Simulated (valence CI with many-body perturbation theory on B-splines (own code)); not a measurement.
## Questions on Rg XLIX

Level of theory: configuration interaction combined with many-body perturbation theory (CI+MBPT): three valence electrons over a frozen Dirac-Fock core [Kr] 4d10 4f14, a basis of 9 s, 9 p, 8 d, 6 f, 3 g, 1 h functions for each j, with the one-electron correlation potential Σ1 (screened to all orders), the two-electron term Σ2, the three-electron term Σ3, Breit, model QED; selected single and double excitations, second order for the rest, scaled by the run's own slope (own B-spline code, finite nucleus).

The last digits are not significant, and no measured levels were compared; by estimate large intervals hold to a few tenths of a per cent, small ones and those within an open d or f shell to about a per cent. The list stops below the first excitations out of the core. The start configuration was taken from a lighter ion of the sequence.

Levels are named by their leading jj configuration (3d3/2^4 stands for four electrons in 3d with j = 3/2), which in mixed levels can hold well under half, so a name can repeat and another be missing.

Rates and lifetimes use the calculated energies. Strong lines usually hold to 10 to 20 %, long lifetimes can be off by a factor of two.

What is the ground level?

(5s^2 5p1/2) J=1/2, composition 100 % 5s2 5p 2P°, g = 0.658.

Name the longest-lived excited levels whose lifetime is computed, and their main decay.

(5s^2 5p3/2) J=3/2 at 18.977 Ry lives 3.00 ns, mostly by E1 to (5s 5p1/2^2) J=1/2.

Among levels below 27.833 Ry, which E1 lines absorb most strongly from the ground level?

to (5s 5p1/2 5p3/2) J=3/2 at 3.319 nm, f = 0.952; to (5s 5p1/2 5p3/2) J=1/2 at 3.314 nm, f = 0.696; to (5s 5p1/2^2) J=1/2 at 11.19 nm, f = 0.124.

How well does LS coupling describe the low levels?

Among the lowest 7 levels the leading LS term, summed over configurations, holds 75 % on average. For single configurations the figures are 75 % in LS and 99 % in jj coupling. Terms mix most in the J = 1/2 level at 8.146 Ry, where the leading one holds 49 %.

What is the ionisation energy?

2268.6 eV.

Run time: the run behind this took 82 s (wall time) on one thread of Arm Neoverse V1. The host was shared with other jobs, which can slow a run.
